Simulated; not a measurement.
Consider the cleavage of the Si–Si bond: `C[SiH2][SiH2][SeH]` + NH₃ → `C[SiH2]N` + `[SiH3][SeH]`.

Gas-phase electronic energies from the program, PBE0-D4/def2-TZVP geometries. CCSD(T)/CBS adds triple-zeta CCSD(T) − MP2 to the extrapolated MP2 energy (def2 sets, frozen cores). This one scheme is used for every species. DFT in def2-TZVPP. B3LYP here is the variant with VWN-RPA as its local correlation; programs differ in this. For Se outer-core shells are correlated without core-valence functions, which leaves a few kJ/mol of doubt a bond. Scalar relativity is left out up to krypton. Each species was taken in one conformer, which may not be the lowest.

| level | ΔE (kJ/mol) | difference from CCSD(T)/CBS |
| --- | --- | --- |
| ωB97X-V | -40.4 | -1.3 |
| B2PLYP | -46.8 | -7.7 |
| r2SCAN | -36.8 | 2.3 |
| B3LYP | -46.6 | -7.5 |
| HF/def2-TZVPP | -64.2 | -25.1 |
| MP2/def2-TZVPP | -44.7 | -5.6 |
| CCSD/def2-TZVPP | -43.5 | -4.4 |
| MP2/def2-QZVPP | -44.9 | -5.8 |
| SCS-MP2/def2-QZVPP | -49.4 | -10.3 |
| MP2/CBS(def2) | -44.2 | -5.1 |
| CCSD(T)/CBS | -39.1 | 0 |

Largest T1 diagnostic among the species: 0.010.

The D4 term adds +8.6 kJ/mol with B3LYP and +5.2 kJ/mol with PBE0; it sums over pairs of atoms, weighted by their polarisabilities, and B3LYP, whose exchange is more repulsive, gets the larger term. In def2-TZVPP, CCSD(T) changes the Hartree–Fock value by +24.6 kJ/mol (the triples alone add +3.9 kJ/mol) and MP2 changes it by +19.5 kJ/mol. From PBE to PBE0 (25 % exact exchange), in def2-TZVPP and without D4, ΔE moves by −5.8 kJ/mol.

CCSD(T)/CBS has its own doubt, a few kJ/mol and more with outer-core shells, so smaller differences from it don't rank the levels.

Wall-clock times of runs on species here (4 to 12 atoms): PBE0-D4/def2-TZVPP single point (4 runs), 0.46 to 2.5 s each on 2 to 4 threads; CCSD(T)/def2-QZVPP single point, 10 s on 2 threads; MP2/def2-QZVPP single point (3 runs), 7.5 to 18 s each on 2 to 4 threads; PBE0-D4/def2-TZVP vibrational analysis (3 runs), 7.5 to 96 s each on 2 threads. They ran on AMD EPYC 7R13 or AMD EPYC 9R45 (where recorded). Some hosts were shared, and the program was a development build.
